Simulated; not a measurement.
Relaxations of different proposals for one formula. C2H12Si3, drawn as C[SiH2]C([SiH3])[SiH3]. Multiplicity 1 throughout.

Atoms are numbered as in this geometry, which each start damages in one way:

```xyz
17

C      2.2453    -1.1026    -0.2709
Si     1.2237     0.3944     0.1805
C     -0.5241     0.2066    -0.4580
Si    -1.4622     1.7956    -0.1700
Si    -1.3881    -1.1917     0.4319
H      2.2131    -1.2537    -1.3693
H      3.2948    -0.9418     0.0500
H      1.8389    -1.9997     0.2389
H      1.8345     1.5831    -0.4327
H      1.2061     0.5599     1.6416
H     -0.4975    -0.0091    -1.5457
H     -0.7915     2.8959    -0.8782
H     -2.8343     1.6540    -0.6795
H     -1.5021     2.0918     1.2701
H     -2.7761    -1.2900    -0.0434
H     -0.6967    -2.4591     0.1551
H     -1.3838    -0.9337     1.8797
```
Charge 0, spin multiplicity 1.

Calculation: PBE0/def2-TZVP, restricted.

ΔE is the electronic energy of the final structure above the lowest one found. Bonds are judged by distance (1.2 times the sum of covalent radii, 1.32 for bridging hydrogen, 1.5 where pieces are held stiffly; atoms across a flat four-ring of two O, N, S or halogen bridges, and doubly bridged s-block atoms, are not joined). These are local relaxations, not a global search.

|  | start | first stationary point | final structure | point group | ΔE (kcal/mol) |
|---|---|---|---|---|---|
| A | positions of C3 and Si4 exchanged | minimum | C[SiH2][Si@H](C)[SiH3] | C1 | 0.0 |
| B | all coordinates scaled by 1.40 | minimum | same bonds | C1 | 1.9 |
| C | bond C3-H11 stretched by 0.9 A | minimum | same bonds | C1 | 1.9 |
| D | all coordinates scaled by 0.85 | minimum | same bonds | C1 | 1.9 |
| E | positions of C1 and Si4 exchanged | minimum | [?] | C1 | [?] |
| F | bond C3-Si4 stretched by 0.5 A | minimum | same bonds | C1 | 1.9 |

Estimate the withheld entries.


- E, ΔE (kcal/mol): 15.9
- E, final structure: C[C@H]([SiH3])[SiH2][SiH3]
